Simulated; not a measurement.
Reaction: C2H3B (SMILES BC#C) → C2H2B (SMILES C(#C)[BH], doublet) + H (doublet) (the B-H bond breaks)
Each species at its own B3LYP-D3(BJ)/def2-TZVP minimum.

Wanted: bond dissociation energy (electronic), in kJ/mol. Radicals and triplets start from unrestricted determinants; spin-orbit coupling is neglected. CBS(X,Y): correlation extrapolated as X^-3, Hartree-Fock from the larger set (Q,5: extrapolated as (X+1)exp(-9√X)). A bracket is a step between two methods taken in the basis named. The functionals are non-relativistic, so their misses hold any scalar relativity. Double hybrids freeze cores in their MP2 part. '+ core + X2C': CCSD(T) terms for core correlation (cc-pwCVTZ) and scalar relativity (cc-pVTZ-DK). For partners of very few electrons the exact lower level stands in for a higher one. The UHF reference of C2H2B ([BH]C#C, doublet) is spin-contaminated (<S^2> up to 0.18 over the pure value in the sets run).

CCSD(T)/CBS(cc-pVQZ,cc-pV5Z) + [CCSDT(Q) - CCSD(T)]/cc-pVTZ + core + X2C gives 447.1 kJ/mol.

**Question.** How far off this value is PBE/def2-TZVPD, in which direction, and how far these levels: B3LYP/def2-TZVPD, PBE0/def2-TZVPD, B2PLYP/def2-TZVPD, CCSD(T)/CBS(cc-pVQZ,cc-pV5Z) + core + X2C?

**Answer.** PBE gives 417.5 kJ/mol, 29.6 kJ/mol below it. Differences of the others: B3LYP/def2-TZVPD -11.5; PBE0/def2-TZVPD -23.0; B2PLYP/def2-TZVPD -9.1; CCSD(T)/CBS(cc-pVQZ,cc-pV5Z) + core + X2C 2.2 kJ/mol.
